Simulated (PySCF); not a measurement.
## [At2]+ at several levels of theory

Computed with PySCF 2.14.0 (density fitting, no spin-orbit coupling) at the geometry relaxed with r2SCAN:

```xyz
2
[At2]+ (doublet)
At    0.0000    0.0000    1.4040
At    0.0000    0.0000   -1.4040
```

```json
{"level": "r2SCAN", "basis": "At def2-SVP with ECP60", "state": "doublet", "HOMO (eV)": "-11.88", "gap (eV)": "0.17", "charge on At1 (e)": "0.50", "dipole about the centre of mass (D)": "0.00", "largest force component (eV/Å)": "0.01"}
{"level": "CAM-B3LYP", "basis": "the same", "state": "doublet", "HOMO (eV)": "-13.92", "gap (eV)": "3.70", "charge on At1 (e)": "0.50", "dipole about the centre of mass (D)": "0.00", "largest force component (eV/Å)": "0.26"}
{"level": "HF", "basis": "the same", "state": "doublet", "HOMO (eV)": "-15.03", "gap (eV)": "6.78", "charge on At1 (e)": "0.50", "dipole about the centre of mass (D)": "0.00", "largest force component (eV/Å)": "0.48"}
{"level": "revPBE", "basis": "the same", "state": "doublet", "HOMO (eV)": "-11.53", "gap (eV)": "-0.08", "charge on At1 (e)": "0.50", "dipole about the centre of mass (D)": "0.00", "largest force component (eV/Å)": "0.32"}
{"level": "r2SCAN", "basis": "At def2-TZVP with ECP60", "state": "doublet", "HOMO (eV)": "-11.82", "gap (eV)": "0.30", "charge on At1 (e)": "0.50", "dipole about the centre of mass (D)": "0.00", "largest force component (eV/Å)": "0.44"}
```

HOMO and gap are taken over both spins. Charges are Mulliken's, which hang on the basis. The relaxation used the grid (50, 194), these runs (75, 302) or, all-electron (x2c bases, spin-free X2C Hamiltonian), (99, 590).

Question: What does B3LYP with At def2-SVP with ECP60 give here?

Answer: state doublet, HOMO (eV) -12.46, gap (eV) 1.17, charge on At1 (e) 0.50, dipole about the centre of mass (D) 0.00, largest force component (eV/Å) 0.23. Time: 1.6 s on 2 threads of Arm Neoverse V1, with other jobs on the host, from an already converged density.

No frequency check is given that shows the relaxed geometry to be a minimum. Open shells may have lower solutions than the one found.

A gap near or under zero over both spins lies within a partly filled shell and is no excitation energy.
